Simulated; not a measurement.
Reactions of CH$_{8}$SSi$_{2}$, SMILES `CS[SiH2][SiH3]`.

Isolated molecules relaxed with PBE0-D4/def2-TZVP; ΔE leaves out vibrations. CCSD(T)/CBS is the MP2 limit (def2-TZVPP, def2-QZVPP) plus CCSD(T) − MP2 in def2-TZVPP, frozen cores. Functionals use def2-TZVPP. def2 core potentials past Kr. For Cd, Mg, Sb, Sn outer-core shells are correlated without core-valence functions, which leaves a few kJ/mol of doubt a bond. One conformer a species, not always the lowest.

| reaction | CCSD(T)/CBS(def2) (kJ/mol) |
| --- | --- |
| `CS[SiH2][SiH3]` + `[F][Sn][SH]` → `C[S][Sn][F]` + `[SiH3][SiH2]S` | 2 |
| `CS[SiH2][SiH3]` + `[OH][Cd][Cl]` → `[SiH3][O][Cd][Cl]` + `CS[SiH3]` | -101 |
| `CS[SiH2][SiH3]` + `[OH][SbH2]` → `[SiH3][O][SbH2]` + `CS[SiH3]` | ? |
| `CS[SiH2][SiH3]` + `[OH][Al]([F])[SH]` → `CS[SiH2]S` + `[OH][Al]([F])[SiH3]` | 34 |
| `CS[SiH2][SiH3]` + `[OH][Mg][O][SiH3]` → `C[O][Mg][O][SiH3]` + `[SiH3][SiH2]S` | 48 |
| `CS[SiH2][SiH3]` + `CC[CH](F)[AlH2]` → `F[CH]([AlH2])[SiH2][SiH3]` + `CCSC` | ? |

Problem. Fill in the missing values. (An estimate is asked.)

Solution. Computed: `CS[SiH2][SiH3]` + `[OH][SbH2]` → `[SiH3][O][SbH2]` + `CS[SiH3]`: -95.2 kJ/mol; `CS[SiH2][SiH3]` + `CC[CH](F)[AlH2]` → `F[CH]([AlH2])[SiH2][SiH3]` + `CCSC`: +72.1 kJ/mol.

Largest T1 diagnostic: 0.016, for `[F][Sn][SH]`.

Wall-clock times of runs on species here (4 to 13 atoms): PBE0-D4/def2-TZVPP single point (17 runs), 0.5 to 6 s each; PBE0-D4/def2-TZVP vibrational analysis (14 runs), 10 s to 2.7 min each. They ran on 2 to 4 threads of various AMD EPYC, Arm Neoverse and Intel Xeon processors (where recorded). Some hosts were shared, so the times are rough. The program was a development build.
